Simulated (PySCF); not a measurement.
Al(F)2(Cl)(NH3) (AlClF2H3N), SMILES N.[Cl][Al]([F])[F] (of its parts, which are bonded in the computed structure), neutral, multiplicity 1.

Geometry optimised at B3LYP-D3(BJ)/def2-SVP.

Method: B3LYP-D3(BJ)/def2-SVP in PySCF 2.14.0.

Frequencies are harmonic and unscaled.

```tsv
mode	ν (cm⁻¹)	IR (km/mol)	Raman (Å⁴/amu)	depolarisation	moving atoms (share of kinetic energy)
1	120	0.1	0.1	0.75	H 97 %
2	132	8.1	0.3	0.74	N 36 %, H 22 %, Cl 21 %, F 16 %
3	140	7.4	0.2	0.75	F 52 %, N 23 %, H 20 %
4	188	3.5	1.1	0.75	F 53 %, Al 21 %, Cl 21 %
5	228	18.3	0.9	0.69	F 67 %, Cl 20 %, Al 9 %
6	265	81.3	0.5	0.75	F 44 %, Al 24 %, N 22 %
7	458	13.6	4.5	0.05	Cl 33 %, N 22 %, Al 19 %, F 18 %, H 9 %
8	508	77.6	0.7	0.64	Al 51 %, N 24 %, Cl 13 %, H 10 %
9	641	20.8	0.7	0.75	H 75 %, N 18 %
10	650	52.0	1.4	0.64	H 65 %, F 17 %, N 15 %
11	806	188.3	1.1	0.10	F 49 %, Al 42 %
12	922	144.8	0.0	–	Al 52 %, F 45 %
13	1220	226.6	0.1	0.53	H 82 %, N 18 %
14	1616	24.4	6.7	0.75	H 95 %
15	1616	26.6	7.5	0.73	H 95 %
16	3447	24.5	83.6	0.01	H 98 %
17	3565	69.4	40.3	0.75	H 92 %, N 8 %
18	3567	65.6	33.7	0.74	H 92 %, N 8 %
```
